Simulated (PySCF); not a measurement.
Nuclear repulsion and electron count by hand

System: Cl2, charge -1, doublet, geometry from GFN2-xTB (a state made from the parent by changing its charge; the spin is typed, not shown lowest). Level: PySCF with CCSD(T)/def2-SVP. Sums are taken with unrounded values, so a last digit can differ.

Coordinates (Å):

```
atom        x        y         z
----  -------  -------  --------
Cl1   0.00000  0.00000  -1.28417
Cl2   0.00000  0.00000   1.28417
```

Work out the nuclear repulsion energy and the numbers of alpha and beta electrons.

In atomic units each pair adds Z_i Z_j / r_ij, with r in bohr (1 bohr = 0.529177 Å).
| pair | r (Å) | r (bohr) | Z_i Z_j | term (Eh) |
|---|---|---|---|---|
| Cl1-Cl2 | 2.5683 | 4.8535 | 289 | 59.5450 |
The sum is 59.5450 Eh; PySCF gives 59.5450 Eh. The atomic numbers add up to 34, so at charge -1 there are 35 electrons; multiplicity 2 means 1 unpaired, so 18 alpha and 17 beta.
